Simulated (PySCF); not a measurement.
Labels have come off several samples. The candidates:

A. `C(=C)[C@H]1OCC1=O`
B. SMILES COC(=CF)OC
C. methyl buta-2,3-dienoate (SMILES C=C=CC(=O)OC)

Spectrum 1. ¹³C{¹H} NMR (computed): δ 209.3 (C), 138.7 (CH), 121.3 (CH2), 108.2 (CH), 91.3 (CH2).

Spectrum 2. ¹³C{¹H} NMR (computed): δ 230.3 (C), 172.5 (C), 91.9 (CH), 83.0 (CH2), 53.5 (CH3).

Spectrum 3. ¹³C{¹H} NMR (computed): δ 161.3 (C), 128.0 (CH), 58.8 (CH3), 54.3 (CH3).

PySCF 2.14 calculation with σ from GIAO-PBE0/pcSseg-1 and geometry from GFN2-xTB; non-relativistic, isolated molecule, a single conformation, fast rotation and ring inversion assumed for equivalent nuclei.

Shifts are taken against calculated references (same method and geometry level): TMS for ¹³C (186.93 ppm). Splittings of carbon signals by F and P are missing where no couplings were computed. Shifts are as computed. Against solution values, carbons near 30 ppm lie about +3 ppm off and those near 130 ppm about +5 ppm (rms about the fit 2.1 ppm; single classes can miss by 10 ppm). Of 1328 compounds with measured shifts, 309 miss one by over three times the rms of a fit or turn the order of signals round; such compounds aren't used in these exercises. Signals without a measured value on file couldn't be tested in this way; 1H shifts scatter by 0.2 ppm about their fit, and single ones miss by 0.5 ppm.

Match each spectrum to its structure.

Answers

1–A, 2–C, 3–B.

- Spectrum 1 (A): 5 ¹³C signals; δC 209.3 is a ketone carbonyl carbon; δC 138.7 is an alkene CH.
- Spectrum 2 (C): 5 ¹³C signals; δC 230.3 is a central carbon of an allene; δC 172.5 is an ester carbonyl carbon.
- Spectrum 3 (B): 4 ¹³C signals; δC 161.3 is an alkene carbon bearing oxygen; δC 58.8 is a methyl carbon bonded to O.

Run times: 3 timed runs behind this (PBE0/pcSseg-1 NMR shielding; inputs of 13 to 14 atoms) took 12 to 25 s of wall time each, on one thread of Arm Neoverse N1 or Arm Neoverse V2. The hosts were shared with other jobs.
